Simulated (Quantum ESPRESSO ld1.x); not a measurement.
ld1.x (Quantum ESPRESSO 7.5) input

```
 &input
    atom='Ra',
    iswitch=1,
    rel=1,
    lsd=1,
    dft='SLA-VWN',
    config='[Xe] 4f14 5d4 6s2 6p0 7s0',
    verbosity='high',
    prefix='ld1',
    max_out_wfc=37,
    file_charge='ld1.rho',
 /
```

Command: `OMP_NUM_THREADS=1 ld1.x < ld1.in > ld1.out`

Output:

```
     Program LD1 v.7.5 starts

     --------------------------- All-electron run ----------------------------

     scalar relativistic calculation

     atomic number is 88.00
     dft =SLA-VWN   lsd =1 sic =0 latt =0  beta=0.20 tr2=1.0E-14
     Exchange-correlation= SLA-VWN
                           (   1   2   0   0   0   0   0)
     mesh =2137 r(mesh) = 100.55081 a.u. xmin = -8.00 dx = 0.00800
     1 Ry =  13.60569312 eV, c = 137.03599908

     n l     nl                  e(Ry)          e(Ha)          e(eV)
     1 0     1S 1( 1.00)   -7675.735390940   -3837.867695470-104433.7002224
     2 0     2S 1( 1.00)   -1426.821500417    -713.410750209 -19412.8954760
     2 1     2P 1( 3.00)   -1205.234424535    -602.617212268 -16398.0497215
     3 0     3S 1( 1.00)    -368.410206271    -184.205103136  -5012.4762099
     3 1     3P 1( 3.00)    -306.191426413    -153.095713206  -4165.9465847
     4 0     4S 1( 1.00)    -104.654448304     -52.327224152  -1423.8963076
     4 1     4P 1( 3.00)     -84.261085853     -42.130542926  -1146.4304763
     3 2     3D 1( 5.00)    -248.609656891    -124.304828446  -3382.5066991
     5 0     5S 1( 1.00)     -36.026651077     -18.013325539   -490.1675588
     5 1     5P 1( 3.00)     -29.581249927     -14.790624963   -402.4734087
     4 2     4D 1( 5.00)     -62.543358339     -31.271679169   -850.9457404
     4 3     4F 1( 7.00)     -39.052997093     -19.526498547   -531.3430940
     5 2     5D 1( 4.00)     -22.311100243     -11.155550121   -303.5579831
     6 0     6S 1( 1.00)     -17.070939829      -8.535469914   -232.2619686
     6 1     6P 1( 0.00)     -14.676191641      -7.338095820   -199.6797597
     7 0     7S 1( 0.00)      -9.975355177      -4.987677589   -135.7216213
     1 0     1S 2( 1.00)   -7675.732859198   -3837.866429599-104433.6657763
     2 0     2S 2( 1.00)   -1426.761369985    -713.380684992 -19412.0773598
     2 1     2P 2( 3.00)   -1205.182076002    -602.591038001 -16397.3374834
     3 0     3S 2( 1.00)    -368.376678673    -184.188339336  -5012.0200437
     3 1     3P 2( 3.00)    -306.156195482    -153.078097741  -4165.4672434
     4 0     4S 2( 1.00)    -104.593236822     -52.296618411  -1423.0634829
     4 1     4P 2( 3.00)     -84.198914822     -42.099457411  -1145.5845964
     3 2     3D 2( 5.00)    -248.561425424    -124.280712712  -3381.8504765
     5 0     5S 2( 1.00)     -35.732441830     -17.866220915   -486.1646381
     5 1     5P 2( 3.00)     -29.254708955     -14.627354478   -398.0305925
     4 2     4D 2( 5.00)     -62.470727253     -31.235363626   -849.9575442
     4 3     4F 2( 7.00)     -38.972561173     -19.486280587   -530.2487075
     5 2     5D 2( 0.00)     -21.977935949     -10.988967975   -299.0250520
     6 0     6S 2( 1.00)     -16.897650523      -8.448825262   -229.9042475
     6 1     6P 2( 0.00)     -14.547673166      -7.273836583   -197.9311767
     7 0     7S 2( 0.00)      -9.920832084      -4.960416042   -134.9797969

     final scf error:  3.9E-15 reached in  26 iterations

     Etot =  -49793.113127 Ry,  -24896.556564 Ha, -677469.816850 eV
     Total magnetization:    4.00 Bohr mag.

     Ekin =   57620.030022 Ry,   28810.015011 Ha,  783960.446220 eV
     Encl = -123897.368481 Ry,  -61948.684241 Ha,-1685709.574301 eV
     Eh   =   17311.204449 Ry,    8655.602225 Ha,  235530.935323 eV
     Exc  =    -826.979118 Ry,    -413.489559 Ha,  -11251.624092 eV

     normalization and overlap integrals

     s(1S/1S) =  1.000000  <r> =   0.0146  <r2> =    0.0003  r(max) =   0.0088
     s(1S/2S) = -0.048486
     s(1S/3S) = -0.021243
     s(1S/4S) = -0.010731
     s(1S/5S) = -0.005397
     s(1S/6S) = -0.003071
     s(1S/7S) = -0.002050
     s(2S/2S) =  1.000000  <r> =   0.0612  <r2> =    0.0045  r(max) =   0.0515
     s(2S/3S) = -0.013886
     s(2S/4S) = -0.006672
     s(2S/5S) = -0.003317
     s(2S/6S) = -0.001881
     s(2S/7S) = -0.001255
     s(2P/2P) =  1.000000  <r> =   0.0564  <r2> =    0.0039  r(max) =   0.0436
     s(2P/3P) = -0.010596
     s(2P/4P) = -0.004847
     s(2P/5P) = -0.002342
     s(2P/6P) = -0.001348
     s(3S/3S) =  1.000000  <r> =   0.1578  <r2> =    0.0285  r(max) =   0.1458
     s(3S/4S) = -0.004932
     s(3S/5S) = -0.002358
     s(3S/6S) = -0.001325
     s(3S/7S) = -0.000880
     s(3P/3P) =  1.000000  <r> =   0.1611  <r2> =    0.0301  r(max) =   0.1482
     s(3P/4P) = -0.004083
     s(3P/5P) = -0.001897
     s(3P/6P) = -0.001082
     s(4S/4S) =  1.000000  <r> =   0.3435  <r2> =    0.1331  r(max) =   0.3245
     s(4S/5S) = -0.001707
     s(4S/6S) = -0.000932
     s(4S/7S) = -0.000613
     s(4P/4P) =  1.000000  <r> =   0.3682  <r2> =    0.1539  r(max) =   0.3460
     s(4P/5P) = -0.001401
     s(4P/6P) = -0.000776
     s(3D/3D) =  1.000000  <r> =   0.1462  <r2> =    0.0250  r(max) =   0.1204
     s(3D/4D) = -0.003004
     s(3D/5D) = -0.001290
     s(5S/5S) =  1.000000  <r> =   0.7124  <r2> =    0.5656  r(max) =   0.6829
     s(5S/6S) = -0.000613
     s(5S/7S) = -0.000389
     s(5P/5P) =  1.000000  <r> =   0.7884  <r2> =    0.6946  r(max) =   0.7518
     s(5P/6P) = -0.000507
     s(4D/4D) =  1.000000  <r> =   0.3830  <r2> =    0.1688  r(max) =   0.3488
     s(4D/5D) = -0.001057
     s(4F/4F) =  1.000000  <r> =   0.3841  <r2> =    0.1734  r(max) =   0.3069
     s(5D/5D) =  1.000000  <r> =   0.8942  <r2> =    0.8987  r(max) =   0.8409
     s(6S/6S) =  1.000000  <r> =   1.3283  <r2> =    1.9549  r(max) =   1.3161
     s(6S/7S) = -0.000276
     s(6P/6P) =  1.000000  <r> =   1.4686  <r2> =    2.3940  r(max) =   1.4603
     s(7S/7S) =  1.000000  <r> =   2.1680  <r2> =    5.2095  r(max) =   2.2494
     s(1S/1S) =  1.000000  <r> =   0.0146  <r2> =    0.0003  r(max) =   0.0088
     s(1S/2S) = -0.048486
     s(1S/3S) = -0.021243
     s(1S/4S) = -0.010730
     s(1S/5S) = -0.005423
     s(1S/6S) = -0.003031
     s(1S/7S) = -0.002040
     s(2S/2S) =  1.000000  <r> =   0.0612  <r2> =    0.0045  r(max) =   0.0515
     s(2S/3S) = -0.013886
     s(2S/4S) = -0.006671
     s(2S/5S) = -0.003332
     s(2S/6S) = -0.001857
     s(2S/7S) = -0.001249
     s(2P/2P) =  1.000000  <r> =   0.0564  <r2> =    0.0039  r(max) =   0.0436
     s(2P/3P) = -0.010596
     s(2P/4P) = -0.004847
     s(2P/5P) = -0.002350
     s(2P/6P) = -0.001332
     s(3S/3S) =  1.000000  <r> =   0.1578  <r2> =    0.0285  r(max) =   0.1458
     s(3S/4S) = -0.004931
     s(3S/5S) = -0.002369
     s(3S/6S) = -0.001307
     s(3S/7S) = -0.000876
     s(3P/3P) =  1.000000  <r> =   0.1611  <r2> =    0.0301  r(max) =   0.1482
     s(3P/4P) = -0.004083
     s(3P/5P) = -0.001903
     s(3P/6P) = -0.001069
     s(4S/4S) =  1.000000  <r> =   0.3435  <r2> =    0.1331  r(max) =   0.3245
     s(4S/5S) = -0.001715
     s(4S/6S) = -0.000919
     s(4S/7S) = -0.000610
     s(4P/4P) =  1.000000  <r> =   0.3681  <r2> =    0.1538  r(max) =   0.3460
     s(4P/5P) = -0.001406
     s(4P/6P) = -0.000767
     s(3D/3D) =  1.000000  <r> =   0.1462  <r2> =    0.0250  r(max) =   0.1204
     s(3D/4D) = -0.003005
     s(3D/5D) = -0.001289
     s(5S/5S) =  1.000000  <r> =   0.7107  <r2> =    0.5633  r(max) =   0.6775
     s(5S/6S) = -0.000608
     s(5S/7S) = -0.000390
     s(5P/5P) =  1.000000  <r> =   0.7875  <r2> =    0.6934  r(max) =   0.7458
     s(5P/6P) = -0.000503
     s(4D/4D) =  1.000000  <r> =   0.3827  <r2> =    0.1686  r(max) =   0.3488
     s(4D/5D) = -0.001057
     s(4F/4F) =  1.000000  <r> =   0.3834  <r2> =    0.1725  r(max) =   0.3069
     s(5D/5D) =  1.000000  <r> =   0.8957  <r2> =    0.9028  r(max) =   0.8342
     s(6S/6S) =  1.000000  <r> =   1.3382  <r2> =    1.9827  r(max) =   1.3267
     s(6S/7S) = -0.000272
     s(6P/6P) =  1.000000  <r> =   1.4799  <r2> =    2.4291  r(max) =   1.4721
     s(7S/7S) =  1.000000  <r> =   2.1776  <r2> =    5.2575  r(max) =   2.2494

     ------------------------ End of All-electron run ------------------------
```

Run on one thread of a shared host, so times are rough (Intel(R) Xeon(R) Processor @ 2.60GHz): 0.98 s of CPU time, 1.1 s wall, 26 iterations on 2137 mesh points.
